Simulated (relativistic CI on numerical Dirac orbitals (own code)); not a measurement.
Radial parameters of Fr37+

These numbers are calculated, not measured: Dirac-Coulomb-Breit CI, separate exchange-only KLI orbitals for each configuration, QED by a radiative potential, unscaled Slater integrals (own radial code, finite nucleus).

Slater integrals F^k, G^k are unscaled and averaged over j, outside the closed core [Ar] 3d10; ζ comes from projecting the Hamiltonian with its Breit term on Σ l·s of the shell.

- 4s²4p⁶4d¹⁰4f⁴: F^2(4f,4f) = 314030, F^4(4f,4f) = 205330, F^6(4f,4f) = 150360, ζ(4f) = 23025 cm⁻¹; <r>(4f) = 0.3363, <r^2>(4f) = 0.129 (bohr units).
- 4s²4p⁶4d¹⁰4f³5s: F^2(4f,4f) = 316560, F^4(4f,4f) = 207080, F^6(4f,4f) = 151680, ζ(4f) = 23455, G^3(4f,5s) = 41124 cm⁻¹; <r>(4f) = 0.334, <r^2>(4f) = 0.1272, <r>(5s) = 0.6052, <r^2>(5s) = 0.4087 (bohr units).
- 4s²4p⁵4d¹⁰4f⁵: ζ(4p) = 1.0249e+06, F^2(4f,4f) = 313520, F^4(4f,4f) = 204970, F^6(4f,4f) = 150100, F^2(4p,4f) = 287920, G^2(4p,4f) = 231690, G^4(4p,4f) = 169050, ζ(4f) = 22782 cm⁻¹; <r>(4p) = 0.3511, <r^2>(4p) = 0.1399, <r>(4f) = 0.3368, <r^2>(4f) = 0.1294 (bohr units).

Averages of the first 10 configurations, taken without configuration mixing, which lowers the lowest level and can move excited configurations by several eV; other configurations of the list can lie among them:

```json
{"Configuration": "4s²4p⁶4d¹⁰4f⁴", "Parity": "even", "States": "1001", "Average energy above the lowest level (eV)": "32.7"}
{"Configuration": "4s²4p⁶4d¹⁰4f³5s", "Parity": "odd", "States": "728", "Average energy above the lowest level (eV)": "313.7"}
{"Configuration": "4s²4p⁵4d¹⁰4f⁵", "Parity": "even", "States": "12012", "Average energy above the lowest level (eV)": "662.4"}
{"Configuration": "4s²4p⁶4d¹⁰4f²5s²", "Parity": "even", "States": "91", "Average energy above the lowest level (eV)": "608.9"}
{"Configuration": "4s²4p⁶4d¹⁰4f²5s5p", "Parity": "odd", "States": "1092", "Average energy above the lowest level (eV)": "716.4"}
{"Configuration": "4s²4p⁶4d¹⁰4f³5d", "Parity": "odd", "States": "3640", "Average energy above the lowest level (eV)": "557.9"}
{"Configuration": "4s4p⁶4d¹⁰4f⁵", "Parity": "odd", "States": "4004", "Average energy above the lowest level (eV)": "937.8"}
{"Configuration": "4s²4p⁶4d¹⁰4f²5p²", "Parity": "even", "States": "1365", "Average energy above the lowest level (eV)": "831.1"}
{"Configuration": "4s²4p⁶4d⁹4f³5s²", "Parity": "odd", "States": "3640", "Average energy above the lowest level (eV)": "907.2"}
{"Configuration": "4s²4p⁶4d¹⁰4f³6s", "Parity": "odd", "States": "728", "Average energy above the lowest level (eV)": "795.4"}
```

Timing: the run behind this took 2.3 s of wall time on one thread (processor not recorded).
